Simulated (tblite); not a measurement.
C₅H₁₆N₃Si (SMILES C[N][SiH](N(C)C)N(C)C), doublet, at a GFN2-xTB geometry; GFN1-xTB (tblite).

Input for tblite:
```
$ tblite run mol.xyz --method gfn1 --charge 0 --spin 1 --spin-polarized --json tblite.json --no-restart

# file mol.xyz
25

C     -0.58603532     2.84199175    -0.30860513
N     -0.77325389     1.45884864    -0.49758314
Si    -0.31609404     0.18977654     0.48854006
N     -0.99614097    -1.21302385    -0.25631308
C     -2.27601054    -1.13612976    -0.89264503
C     -0.69106025    -2.51509937     0.25636449
N      1.42787167    -0.04160229     0.38868197
C      2.03486924    -0.60846799    -0.77782973
C      2.26430076     0.89217977     1.06958990
H     -1.03280564     3.22133306     0.61865679
H     -1.00804880     3.37977101    -1.16277992
H      0.48553630     3.08491704    -0.26505166
H     -0.50377803     0.17048094     1.95346205
H     -3.09516787    -1.31053872    -0.18244848
H     -2.34861457    -1.88699442    -1.68515268
H     -2.38761198    -0.14248525    -1.31535587
H     -1.43316647    -2.84431024     0.99642341
H      0.28743743    -2.50214945     0.72777611
H     -0.68498878    -3.24950187    -0.55665588
H      2.86037887    -1.26862737    -0.48826881
H      1.29058861    -1.18251521    -1.32089627
H      2.44030214     0.16610693    -1.43958838
H      1.77538119     1.22025957     1.98306097
H      2.46947953     1.77831940     0.45142311
H      3.22467401     0.43265941     1.32108733
```

What the program printed (banner, timings and long lists left out):

```
xTB calculator
 | screened Coulomb repulsion
 | Coulomb electrostatics
 |  * isotropic Klopman-Ohno-Mataga-Nishimoto electrostatics
 |  * onsite third-order electrostatics
 | DFT-D3(BJ) dispersion correction
 | Interactions (1)
 | [1] spin polarization

halogen bonding energy    0.0000000000000E+00 Eh
repulsion energy          3.6120839726575E-01 Eh
dispersion energy        -1.2191998316313E-02 Eh
interaction energy        0.0000000000000E+00 Eh
number of electrons       5.5000000000000E+01 e
integral cutoff           2.8146159136829E+01 bohr

------------------------------------------------------------
  cycle        total energy    energy error   density error
------------------------------------------------------------
      1     -30.39279654823  -3.0741813E+01   4.1010955E-01
      2     -30.57108968822  -1.7829314E-01   2.4277593E-01
      3     -30.44855551347   1.2253417E-01   1.6130685E-01
      4     -30.61561982392  -1.6706431E-01   5.1940617E-02
      5     -30.63034838206  -1.4728558E-02   1.5921627E-02
      6     -30.63116682469  -8.1844263E-04   9.2820417E-03
      7     -30.63139710015  -2.3027546E-04   1.9520767E-03
      8     -30.63141472075  -1.7620599E-05   9.0305135E-04
      9     -30.63141934485  -4.6240975E-06   3.1095232E-04
     10     -30.63141888063   4.6421520E-07   3.4623612E-04
     11     -30.63141957871  -6.9808235E-07   7.6653812E-05
     12     -30.63141962617  -4.7457132E-08   1.5211090E-05
------------------------------------------------------------

electronic energy        -3.0980436025120E+01 Eh
total energy             -3.0631419626170E+01 Eh

Post processing:
 | Mayer-Wiberg bond orders

[Info] JSON dump of results written to 'tblite.json'
```
